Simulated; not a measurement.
Reactions of BH₇SSi₂, SMILES `[SiH3][SiH2]BS`.

Gas-phase electronic energies from the program, PBE0-D4/def2-TZVP geometries. CBS: MP2 limit from def2 TZ/QZ plus the TZ coupled-cluster correction, frozen cores. This one scheme is used for every species. Functionals use def2-TZVPP. def2 core potentials past Kr. For Sn outer-core shells are correlated without core-valence functions, which leaves a few kJ/mol of doubt a bond. Each species was taken in one conformer, which may not be the lowest.

```tsv
reaction	r2SCAN-D4 (eV)	CCSD/CBS(def2) (eV)	ωB97X-V (eV)	ωB97M-V (eV)	CCSD(T)/CBS(def2) (eV)
`[SiH3][SiH2]BS` + `CCO` → `CCOBS` + `[SiH3][SiH3]`	-1.34	-1.37	-1.39	-1.41	-1.34
`[SiH3][SiH2]BS` + `[OH][SnH3]` → `[SiH3][SiH2][O][SnH3]` + `BS`	-0.99	-1.13	-1.07	-1.09	-1.08
`[SiH3][SiH2]BS` + `NCF` → `FCN[SiH2][SiH3]` + `BS`	-0.34	-0.42	-0.42	-0.44	-0.40
`[SiH3][SiH2]BS` + `[OH][AlH][Cl]` → `SB[O][AlH][Cl]` + `[SiH3][SiH3]`	-1.27	-1.32	-1.32	-1.33	-1.28
`[SiH3][SiH2]BS` + `BNC` → `BN(C)[SiH2][SiH3]` + `BS`	-0.29	-0.40	-0.38	-0.41	-0.39
`[SiH3][SiH2]BS` + H₂O → `OBS` + `[SiH3][SiH3]`	-1.28	-1.26	-1.32	-1.33	-1.22
`[SiH3][SiH2]BS` + `O[SiH3]` → `[SiH3]O[SiH2][SiH3]` + `BS`	-0.97	-1.09	-1.05	-1.06	-1.04
`[SiH3][SiH2]BS` + `O[SiH2]F` → `F[SiH2]O[SiH2][SiH3]` + `BS`	-0.95	-1.07	-1.03	-1.04	-1.02
```

Largest T1 diagnostic: 0.016, for `[SiH3][SiH2]BS`.

Wall-clock times of runs on species here (3 to 15 atoms): PBE0-D4/def2-TZVPP single point (19 runs), 0.2 to 8.5 s each; PBE0-D4/def2-TZVP vibrational analysis (14 runs), 0.8 s to 4.5 min each. They ran on 2 to 4 threads of various AMD EPYC, Arm Neoverse and Intel Xeon processors (where recorded). Some hosts were shared, and the program was a development build.
